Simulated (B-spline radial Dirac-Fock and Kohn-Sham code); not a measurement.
**Cm: input and output of one calculation**

ΔSCF core binding energies without Breit or QED terms, calculated with a radial atomic solver.

Input (task.json):

```json
{"items": [{"Z": 96, "q": 0, "cfg": [[1, 0, 2], [2, 0, 2], [2, 1, 6], [3, 0, 2], [3, 1, 6], [3, 2, 10], [4, 0, 2], [4, 1, 6], [4, 2, 10], [4, 3, 14], [5, 0, 2], [5, 1, 6], [5, 2, 10], [5, 3, 7], [6, 0, 2], [6, 1, 6], [6, 2, 1], [7, 0, 2]], "A": 247, "rrms": 5.8153, "do": "settings", "holes": ["K", "L3", "M5"],
  "settings": [{"rel": "dirac", "method": "hf", "nuc": "fermi", "radius_factor": 1.0, "rmax": 45.0, "h": 0.3, "order": 8, "points": 10, "c_factor": 1.0, "maxit": 60, "damp": 0.5, "ndamp": 3, "tol": 0.0001}]}]}
```

Command: `python xray2_run.py task.json out`

Ground-state iterations:

```
iter   energy (Ha)        error
   1   -31302.40812221  4.37e+00
   2   -31315.38686183  6.44e-01
   3   -31323.49604055  2.05e-01
   4   -31324.31743786  8.37e-02
   5   -31324.45598931  2.80e-02
   6   -31324.48021217  1.13e-02
   7   -31324.48294038  3.20e-03
   8   -31324.48365024  1.87e-03
   9   -31324.48383307  3.34e-04
  10   -31324.48384070  6.19e-05
  11   -31324.48384104  7.37e-06
```

The ground state converged in 11 iterations, with total energy -31324.48384 Ha, virial ratio 1.79877 and highest orbital energy -4.81 eV. ΔSCF binding energies: K (1s) 129094.1 eV, L3 (2p3/2) 19045.6 eV, M5 (3d5/2) 4027.3 eV.
